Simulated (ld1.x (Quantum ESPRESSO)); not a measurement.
# Pseudopotential generation for Ac (Z = 89): PAW, PBEsol, non-relativistic.

The input file (ld1.x (Quantum ESPRESSO) 7.5):

```
&input
   title='Ac', zed=89., rel=0, dft='PBESOL', iswitch=3,
   config='[Rn] 5f0 6d1.5 7s1.5 7p0',
   nld=4, rlderiv=5.10, eminld=-2.0, emaxld=5.0, deld=0.02
 /
 &inputp
   pseudotype=3, lpaw=.true., tm=.true., lloc=-1, rcloc=2.25,
   nlcc=.false.,
   which_augfun='BESSEL', rmatch_augfun=1.55,
   file_pseudopw='Ac.UPF', file_wfcaegen='ae.wfc', file_wfcncgen='nc.wfc', file_beta='beta', file_chi='chi', file_wfcusgen='us.wfc'
 /
8
7S  1  0   1.50   0.00  3.50  4.70  0.0
7S  1  0   0.00   1.95  3.50  4.70  0.0
7P  2  1   0.00   0.00  3.40  4.05  0.0
7P  2  1   0.00   0.45  3.40  4.05  0.0
6D  3  2   1.50   0.00  2.25  2.80  0.0
6D  3  2   0.00   0.85  2.25  2.80  0.0
5F  4  3   0.00   0.00  1.60  2.20  0.0
5F  4  3   0.00   1.40  1.60  2.20  0.0
 &test
   configts(1)='5f0 6d1.5 7s1.5 7p0'
 /
```

Command:

```bash
ld1.x < Ac.in > Ac.out
```

The program printed (shortened: banner, matrices, multipoles, cross overlaps and the repeated all-electron block are left out):

```
[... start of the log left out ...]
     s(7S/7S) =  1.000000  <r> =   4.9637  <r2> =   27.7490  r(max) =   4.3118
     s(7P/7P) =  1.000000  <r> =   6.4573  <r2> =   47.5138  r(max) =   5.3998

     ------------------------ End of All-electron run ------------------------

     --------------------- Generating PAW atomic setup --------------------

      Generating local potential from pseudized AE potential:
      Matching radius rcloc =   2.2500

      Local pseudo, rcloc= 2.251 Estimated cut-off energy=     4.95 Ry

      Computing core charge for PAW:

       r > 2.96 : true rho core
       r < 2.96 : rho core = a sin(br)/r    a=   1.09  b=   0.92

      Integrated core pseudo-charge :   4.37
      Wfc-us  7S rcutus= 4.648  Estimated cut-off energy=     5.78 Ry
      Wfc-us  7S rcutus= 4.648  Estimated cut-off energy=     5.87 Ry
      Wfc-us  7P rcutus= 4.000  Estimated cut-off energy=    10.45 Ry
      Wfc-us  7P rcutus= 4.000  Estimated cut-off energy=     4.87 Ry
      Wfc-us  6D rcutus= 2.819  Estimated cut-off energy=    14.18 Ry
      Wfc-us  6D rcutus= 2.819  Estimated cut-off energy=    17.87 Ry
      Wfc-us  5F rcutus= 2.195  Estimated cut-off energy=    33.06 Ry
      Wfc-us  5F rcutus= 2.195  Estimated cut-off energy=    56.23 Ry

     Required augmentation: BESSEL   radius:    1.550000
     Suggested rho cutoff for augmentation:  63.00 Ry

 %%%%%%%%%%%%%%%%%%%%%%%%%%%%%%%%%%%%%%%%%%%%%%%%%%%%%%%%%%%%%%%%%%%%%%%%%%%%%%
     Error in routine new_paw_hamiltonian (1):
     negative rho
 %%%%%%%%%%%%%%%%%%%%%%%%%%%%%%%%%%%%%%%%%%%%%%%%%%%%%%%%%%%%%%%%%%%%%%%%%%%%%%

     stopping ...
```

The run stopped because the spherical valence density built from the smooth waves and the augmentation charge turned negative at some radius.

The run took about 0.7 s on one core of a shared server CPU.
